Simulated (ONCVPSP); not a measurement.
# Building the ONCV potential for Po (Z = 84) (PBEsol, scalar-relativistic).

- Element: Po
- Generator: ONCVPSP 4.0.1
- Type: optimised norm-conserving Vanderbilt (ONCV)
- Functional: PBEsol
- Relativity: scalar-relativistic
- Frozen core: [Kr] 4d10 4f14
- Valence charge: 24
- Reference configuration: 5s2 5p6 5d10 6s2 6p4
- Partial waves: 5s+6s: rc 1.25 bohr, ncon 4, nbas 7, qcut 8.1 1/bohr, 2 projectors; 5p+6p: rc 1.20 bohr, ncon 3, nbas 6, qcut 10.2 1/bohr, 2 projectors; 5d: rc 1.20 bohr, ncon 3, nbas 8, qcut 13.9 1/bohr, local; f scattering state at 0.25 Ha: rc 1.30 bohr, ncon 5, nbas 10, qcut 7.5 1/bohr, 2 projectors, debl 3.7 Ha
- Local potential: the d channel
- Core correction: polynomial model core, fcfact 0.45

Poles of the logarithmic derivatives, all-electron (AE) and pseudo (PS). s: poles at -5.4 (AE) and -5.4 (PS) Ha. p: poles at -1.7 (AE) and -1.7 (PS) Ha. d: poles at 2.4 (AE) and 2.4 (PS) Ha. f: poles at -6.3 (AE) and no energy (PS) Ha. Test radii: s 1.27, p 1.22, d 1.22, f 1.32 bohr.

- Cutoffs needed: 52 Ha and 83 Ha (the cutoffs (Ha) at which the residual kinetic energy of the hardest occupied pseudo-wave falls to 1 and 0.1 mHa per electron) The cutoffs count occupied waves only; projector 2 of the f channel, the hardest unoccupied one, needs 168 Ha at the loose tolerance.
- Ghost test: no bound ghost flagged; no localised positive-energy state flagged
- Largest excitation error: -170 meV (all-electron minus pseudo) for 5s2 5p5 5d10 6s2 6p4, out of 4 test configurations
- rms error of d²Exc/dni dnj: 5.03 mHa without and 1.13 mHa with the model core

Time and hardware: the ONCVPSP run behind this needed 5 s (wall time) on one thread (processor not recorded).
